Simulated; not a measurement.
Species: Mo II. Configuration: [Kr] 4d5.

All-electron calculation, scalar-relativistic Kohn-Sham, PBE, spin-polarised, spherical densities, finite nucleus; open shells are filled with parallel spins first (spin-orbit coupling, left out, can overturn this in heavy ions); Fermi nuclear charge, rms radius 4.4091 fm. Program: a radial shooting solver on a logarithmic mesh with Libxc functionals.

Energy parts (hartree):
part                       energy
total                 -4048.45803
kinetic                4174.18737
electron-nucleus      -9747.35706
Hartree                1648.21806
exchange-correlation   -123.50639

Orbitals (lengths in bohr, moments of r in powers of bohr):
| orbital | occ. | eigenvalue (hartree) | <r> |
|---|---|---|---|
| 1s up | 1 | -728.6709 | 0.03517 |
| 1s down | 1 | -728.6716 | 0.03517 |
| 2s up | 1 | -103.1125 | 0.1537 |
| 2s down | 1 | -103.0944 | 0.1537 |
| 2p up | 3 | -92.20357 | 0.1340 |
| 2p down | 3 | -92.19027 | 0.1339 |
| 3s up | 1 | -17.73972 | 0.4289 |
| 3s down | 1 | -17.73051 | 0.4289 |
| 3p up | 3 | -14.16549 | 0.4306 |
| 3p down | 3 | -14.15509 | 0.4306 |
| 3d up | 5 | -8.35201 | 0.4154 |
| 3d down | 5 | -8.33551 | 0.4152 |
| 4s up | 1 | -2.63936 | 1.113 |
| 4s down | 1 | -2.53840 | 1.104 |
| 4p up | 3 | -1.69597 | 1.244 |
| 4p down | 3 | -1.58291 | 1.233 |
| 4d up | 5 | -0.41984 | 1.866 |
| 4d down | 0 | -0.29685 | 1.921 |
| 5s up | 0 | -0.38263 | 3.197 |
| 5p up | 0 | -0.23060 | 4.081 |

The highest occupied level is 4d up at -11.424 eV. The electron density at the nucleus is 9.268e+04 e/bohr^3 (large components only). Spin moment in Bohr magnetons: 5. The density falls to 0.001 e/bohr^3 at r = 3.94 bohr. Summed over all electrons, <r^2> = 38.53 bohr^2, which gives a Langevin (diamagnetic) susceptibility term of -30.5 x 10^-6 cm^3/mol. The spin density at the nucleus is -3.856 e/bohr^3 (1s -0.015, 2s -0.897, 3s 0.523, 4s -3.467). For comparison, the ionisation energy in NIST's Atomic Spectra Database is 16.2 eV (semi-empirical). In exact Kohn-Sham theory the highest level is minus the ionisation energy, but local and semilocal functionals leave it too shallow, through self-interaction and a potential that decays too fast; potentials with the right tail come closer.

Run on one thread of a shared host, so times are rough (Arm Neoverse N1): 0.24 s of CPU time, 0.24 s wall, 14 iterations on 2314 mesh points.
